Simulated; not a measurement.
Reactions of H₉NOSi₃, SMILES `[SiH3]N[SiH2]O[SiH3]`.

Computed with an electronic-structure code on PBE0-D4/def2-TZVP structures; ΔE is electronic, products minus reactants. CCSD(T)/CBS is the MP2 limit (def2-TZVPP, def2-QZVPP) plus CCSD(T) − MP2 in def2-TZVPP, frozen cores. This one scheme is used for every species. Functionals use def2-TZVPP. Elements past krypton have def2 core potentials. For Te outer-core shells are correlated without core-valence functions, which leaves a few kJ/mol of doubt a bond. Each species was taken in one conformer, which may not be the lowest.

```json
{"reaction": "`[SiH3]N[SiH2]O[SiH3]` + H–F → `F[SiH2]O[SiH3]` + `N[SiH3]`", "MP2/CBS(def2) (kJ/mol)": "-70", "HF/CBS(def2) (kJ/mol)": "-99", "B2PLYP (kJ/mol)": "-85", "CCSD(T)/CBS(def2) (kJ/mol)": "-72"}
{"reaction": "`[SiH3]N[SiH2]O[SiH3]` + `O=CO[SiH2]F` → `O=C([SiH3])O[SiH2]F` + `O[SiH2]N[SiH3]`", "MP2/CBS(def2) (kJ/mol)": "122", "HF/CBS(def2) (kJ/mol)": "145", "B2PLYP (kJ/mol)": "120", "CCSD(T)/CBS(def2) (kJ/mol)": "118"}
{"reaction": "`[SiH3]N[SiH2]O[SiH3]` + `[CH3][AlH][TeH]` → `[CH3][AlH][Te][SiH3]` + `O[SiH2]N[SiH3]`", "MP2/CBS(def2) (kJ/mol)": "33", "HF/CBS(def2) (kJ/mol)": "68", "B2PLYP (kJ/mol)": "47", "CCSD(T)/CBS(def2) (kJ/mol)": "40"}
{"reaction": "`[SiH3]N[SiH2]O[SiH3]` + `BC` → `B[SiH2]N[SiH3]` + `CO[SiH3]`", "MP2/CBS(def2) (kJ/mol)": "271", "HF/CBS(def2) (kJ/mol)": "262", "B2PLYP (kJ/mol)": "256", "CCSD(T)/CBS(def2) (kJ/mol)": "258"}
{"reaction": "`[SiH3]N[SiH2]O[SiH3]` + H₂O → `O[SiH2]N[SiH3]` + `O[SiH3]`", "MP2/CBS(def2) (kJ/mol)": "24", "HF/CBS(def2) (kJ/mol)": "21", "B2PLYP (kJ/mol)": "16", "CCSD(T)/CBS(def2) (kJ/mol)": "24"}
{"reaction": "`[SiH3]N[SiH2]O[SiH3]` + `CC(O)O` → `CC(O)O[SiH3]` + `N[SiH2]O[SiH3]`", "MP2/CBS(def2) (kJ/mol)": "-22", "HF/CBS(def2) (kJ/mol)": "-32", "B2PLYP (kJ/mol)": "-26", "CCSD(T)/CBS(def2) (kJ/mol)": "-21"}
{"reaction": "`[SiH3]N[SiH2]O[SiH3]` + `C=CCCO` → `C=C[SiH2]O[SiH3]` + `OCCN[SiH3]`", "MP2/CBS(def2) (kJ/mol)": "118", "HF/CBS(def2) (kJ/mol)": "109", "B2PLYP (kJ/mol)": "109", "CCSD(T)/CBS(def2) (kJ/mol)": "114"}
```

Largest T1 diagnostic: 0.015, for `O=C([SiH3])O[SiH2]F`.

Wall-clock times of runs on species here (2 to 14 atoms): PBE0-D4/def2-TZVPP single point (20 runs), 0.15 to 5.5 s each on 2 to 4 threads, plus one NVIDIA H100 GPU for one of the runs; MP2/def2-QZVPP single point (16 runs), 4.3 to 40 s each on 2 to 4 threads, plus one NVIDIA H100 GPU for one of the runs; PBE0-D4/def2-TZVP relaxation (20 runs), 0.76 s to 4 min each on 2 to 4 threads, plus one NVIDIA H100 GPU for one of the runs; PBE0-D4/def2-TZVP vibrational analysis (14 runs), 0.8 s to 3.7 min each on 2 to 4 threads. They ran on various AMD EPYC and Arm Neoverse processors (where recorded). Some hosts and some GPUs were shared with other jobs. The program was a development build.
